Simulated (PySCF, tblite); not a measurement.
Isomers of C5H5F6P, one GFN2-xTB conformer each. Single-point energies are computed at PBE0/pcSseg-1 (PySCF, gas phase, no added dispersion term), electronic only.

Problem. Rank them by PBE0/pcSseg-1 energy, lowest first (kJ/mol).
A. `[CH3:1]/[C:2](=[P:3]\[CH2:4][C:5]([F:6])([F:7])[F:8])[C:9]([F:10])([F:11])[F:12]` with C2–P3–C4–C5 -174°
B. `[CH2:1]=[C:2]([CH3:3])[P:4]([C:5]([F:6])([F:7])[F:8])[C:9]([F:10])([F:11])[F:12]` with C1–C2–P4–C5 34°
C. `[CH2:1]=[CH:2][P:3]([CH2:4][C:5]([F:6])([F:7])[F:8])[C:9]([F:10])([F:11])[F:12]` with C1–C2–P3–C4 -133°, C2–P3–C4–C5 79°
D. `[F:1][C:2]([F:3])([F:4])[CH:5]1[CH2:6][P:7]([C:8]([F:9])([F:10])[F:11])[CH2:12]1` with C2–C5–C6–P7 -96°, C5–C6–P7–C8 -111°, C6–P7–C12–C5 15°, C2–C5–C12–P7 96°
E. `[F:1][C:2]([F:3])([F:4])[P:5]([CH:6]1[CH2:7][CH2:8]1)[C:9]([F:10])([F:11])[F:12]` with C2–P5–C6–C7 164°

Solution. D (0.0), A (10.6), C (37.0), E (76.3), B (80.3).

As drawn, the lowest has a four-membered ring, which the highest lacks; the highest has a C=C bond outside aromatic rings, which the lowest lacks. Neighbours about 10 kJ/mol apart or less (FC(F)(F)P(C1CC1)C(F)(F)F and C=C(C)P(C(F)(F)F)C(F)(F)F) can change places with a better method, another conformer or zero-point energy. GFN2-xTB itself gives, in the same order: 0.0, 31.0, 69.1, 78.6, 98.5. Both levels put the same isomer lowest; measured from each level's own lowest isomer, the values differ by up to 32.1 kJ/mol (C=CP(CC(F)(F)F)C(F)(F)F: 69.1 against 37.0).

Problem. Which frontier levels, dipoles and rotational constants go with these structures?

Solution. 
| SMILES | HOMO (eV, PBE0/pcSseg-1) | LUMO (eV) | dipole (D) | A, B, C (MHz) |
| --- | --- | --- | --- | --- |
| FC(F)(F)C1CP(C(F)(F)F)C1 | -7.87 | -0.35 | 1.53 | 2048, 414.8, 408.4 |
| C/C(=P\CC(F)(F)F)C(F)(F)F | -8.12 | -2.54 | 3.26 | 1948, 343.8, 326.6 |
| C=CP(CC(F)(F)F)C(F)(F)F | -8.13 | -1.09 | 1.30 | 1257, 527.2, 441.0 |
| FC(F)(F)P(C1CC1)C(F)(F)F | -8.49 | -0.27 | 2.96 | 889.1, 880.0, 543.5 |
| C=C(C)P(C(F)(F)F)C(F)(F)F | -7.79 | -0.81 | 2.68 | 1026, 836.1, 575.3 |

Problem. What happens when harmonic zero-point energies from GFN2-xTB frequencies are added?

Solution. 
```
                   SMILES  ZPE (kJ/mol)  electronic (kJ/mol)  with ZPE (kJ/mol)
 FC(F)(F)C1CP(C(F)(F)F)C1         260.7                  0.0                0.0
C/C(=P\CC(F)(F)F)C(F)(F)F         255.6                 10.6                5.5
  C=CP(CC(F)(F)F)C(F)(F)F         251.5                 37.0               27.8
 FC(F)(F)P(C1CC1)C(F)(F)F         257.0                 76.3               72.5
C=C(C)P(C(F)(F)F)C(F)(F)F         253.4                 80.3               73.0
```

The zero-point energies span 9.2 kJ/mol. The order is unchanged.

Problem. As an exercise, what shares would exp(−E/RT) give at 500 K from these electronic energies alone (no entropy, no degeneracies)?

Solution. RT = 4.157 kJ/mol: FC(F)(F)C1CP(C(F)(F)F)C1 92.7 %, C/C(=P\CC(F)(F)F)C(F)(F)F 7.3 %, C=CP(CC(F)(F)F)C(F)(F)F under 0.1 %, FC(F)(F)P(C1CC1)C(F)(F)F under 0.1 %, C=C(C)P(C(F)(F)F)C(F)(F)F under 0.1 %.

Wall time of the runs with 17 atoms in the input, where recorded: PBE0/pcSseg-1 NMR shielding in PySCF (5 runs), 41 s to 2.8 min each. They ran on one thread of Arm Neoverse V1 or Arm Neoverse V2 (where recorded). The times give a sense of scale. Some hosts were shared with other jobs, which can slow a run.
